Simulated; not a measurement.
Pt III, configuration [Xe] 4f14 5d8.

Method: Dirac Kohn-Sham, PBE, spin-unpolarised, spherical densities, finite nucleus; open shells fill j = l - 1/2 first; Fermi nuclear charge, rms radius 5.427 fm; computed with a radial shooting solver on a logarithmic mesh with Libxc functionals.

Energy parts (eV):
part                       energy
total                  -501828.34
kinetic                 573794.75
electron-nucleus      -1259936.13
Hartree                 194015.15
exchange-correlation     -9702.11

Orbitals (lengths in bohr, moments of r in powers of bohr):
orbital  occ.  eigenvalue (eV)   <1/r>
1s1/2       2        -78293.03   93.89
2s1/2       2        -13761.31   23.03
2p1/2       2        -13194.02   23.00
2p3/2       4        -11465.17   18.86
3s1/2       2        -3248.045   8.457
3p1/2       2        -2992.519   8.372
3p3/2       4        -2612.484   7.295
3d3/2       4        -2185.612   7.192
3d5/2       6        -2103.695   6.945
4s1/2       2        -714.1918   3.573
4p1/2       2        -605.6114   3.464
4p3/2       4        -515.1091   3.090
4d3/2       4        -336.9496   2.884
4d5/2       6        -320.1174   2.798
5s1/2       2        -122.2370   1.434
4f5/2       6         -92.5840   2.408
4f7/2       8         -89.1297   2.373
5p1/2       2         -87.5709   1.307
5p3/2       4         -72.5748   1.171
5d3/2       4         -26.6705  0.8565
5d5/2       4         -25.1713  0.8246

The highest occupied level is 5d5/2 at -25.171 eV. The electron density at the nucleus is 1.974e+06 e/bohr^3. For comparison, the ionisation energy in NIST's Atomic Spectra Database is 29 eV (theoretical). In exact Kohn-Sham theory the highest level is minus the ionisation energy, but local and semilocal functionals leave it too shallow, through self-interaction and a potential that decays too fast; potentials with the right tail come closer. Summed over all electrons, <r^2> = 42.43 bohr^2, which gives a Langevin (diamagnetic) susceptibility term of -33.6 x 10^-6 cm^3/mol.

Beside tabulated values, note that spin-unpolarised runs miss the spin-polarisation part of the exchange energy of open shells.

Run time: the run behind this needed 0.21 s (wall time) on one thread of Arm Neoverse N1. The host was shared with other jobs.
